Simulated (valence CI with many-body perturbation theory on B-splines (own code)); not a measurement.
## The 50-electron sequence from Sb+ to Ts67+

Method: relativistic CI+MBPT: four valence electrons over a frozen Dirac-Fock core [Kr] 4d10, radial functions for each j: 11 s, 11 p, 9 d, 7 f, 5 g, 2 h, 1 i, with the one-electron correlation potential Σ1, the two-electron term Σ2, the three-electron term Σ3, Breit, model QED; selected CI, second order for the rest, scaled by the run's own slope (own B-spline code, finite nucleus). Basis and details of the method differ along the sequence, and some ions are missing.

Excitation energies in eV above the lowest level of each ion. Labels name the leading LS component, so a column can jump where levels mix; a blank means that no level of the computed list carries the label, and where several do, the lowest of them is shown. The ionisation energies from NIST are mostly theoretical or semi-empirical. By estimate, terms of the open shell hold to 2 to 4 % up to charges of about 25 and to about 1 % beyond; near the neutral end and where shells cross, configurations can be misplaced by 0.1 to 0.6 eV.

| Ion | Lowest level | IE (eV) | IE, NIST (eV) | 4f⁴ ⁵I_4 | 4f⁴ ⁵I_5 | 4f⁴ ⁵F_1 | 4f⁴ ³K_6 | 4f⁴ ⁵G_2 | 4f⁴ ⁵G_3 |
| --- | --- | --- | --- | --- | --- | --- | --- | --- | --- |
| Sb+ | 5s²5p² ³P_0 | 16.664 | 16.626 ± 0.025 |  |  |  |  |  |  |
| Cs5+ | 5s²5p² ³P_0 | 70.445 | 69.1 ± 2 |  |  |  |  |  |  |
| Pr9+ | 5s²5p² ³P_0 | 146.64 | 148 ± 7 |  |  |  |  |  |  |
| Eu13+ | 4f²5s² ³H_4 | 258.82 | 263 ± 14 |  |  |  |  |  |  |
| Ho17+ | 4f⁴ ⁵I_4 | 397.94 | 408 ± 20 | 0 | 0.6493 | 3.263 | 4.250 | 4.433 | 4.607 |
| Lu21+ | 4f⁴ ⁵I_4 | 578.45 | 600 ± 30 | 0 | 1.176 | 4.185 | 5.631 | 5.428 | 5.713 |
| Re25+ | 4f⁴ ⁵I_4 | 787.62 | 810 ± 40 | 0 | 1.981 | 5.333 | 7.430 | 6.671 | 7.040 |
| Au29+ | 4f⁴ ⁵I_4 | 1025 | 1040 ± 50 | 0 | 3.158 | 6.818 | 9.855 | 8.286 | 8.711 |
| Bi33+ | 4f⁴ ⁵I_4 | 1290.4 | 1310 ± 70 | 0 | 4.806 | 8.749 | 13.15 | 10.35 | 10.84 |
| Ra38+ | 4f⁴ ⁵I_4 | 1661.5 | 1680 ± 80 | 0 | 7.668 | 11.95 | 18.85 | 13.73 | 14.29 |
| Cm46+ | 4f⁴ ⁵I_4 | 2345.5 | 2320 ± 120 | 0 | 14.50 | 19.33 | 19.48 | 21.36 | 22.08 |
| Fm50+ | 4f⁴ ⁵I_4 | 2729.3 | 2680 ± 140 | 0 | 19.14 | 24.25 | 24.63 | 26.41 | 27.21 |
| Rf54+ | 4f⁴ ³H_4 | 3140.8 |  | 28.50 | 24.71 | 30.13 | 30.69 | 32.41 | 33.29 |
| Hs58+ | 4f⁴ ³H_4 | 3580.2 |  | 35.22 | 31.33 | 37.05 | 37.75 | 39.45 | 40.42 |
| Cn62+ | 4f⁴ ³H_4 | 4047.5 |  | 43.10 | 39.08 | 45.13 | 45.93 | 47.65 |  |
| Ts67+ | 4f⁴ ³H_4 | 4670.9 |  | 54.73 | 50.55 | 57.02 | 57.88 | 59.67 |  |

Does the computed ground configuration or its J change in this range?

Yes, from 5s²5p² ³P_0 in Pr9+ to 4f²5s² ³H_4 in Eu13+; from 4f²5s² ³H_4 in Eu13+ to 4f⁴ ⁵I_4 in Ho17+.

Shares of the ionisation energy in eV, for some of the ions:

```tsv
Ion	Σ1	Σ2	Σ3	Breit	QED
Sb+	0.692	-0.309	0.000902	-0.0108	0.00389
Pr9+	1.70	-0.479	-0.0460	-0.113	0.0103
Ho17+	3.02	6.87	0.0360	0.0382	0.0250
Re25+	3.43	8.69	0.0501	-0.0752	0.0531
Bi33+	3.67	9.85	0.0641	-0.330	0.0949
Cm46+	3.89	11.1	0.0785	-1.08	0.198
Rf54+	3.97	11.6	0.0823	-1.79	0.285
Cn62+	4.04	11.9	0.0836	-2.72	0.391
```

Cost: 16 timed runs behind this took 3.3 to 11 min of wall time each (median 4.4 min), on one thread of various Arm Neoverse and Intel Xeon processors. The hosts were shared with other jobs, which can slow a run.
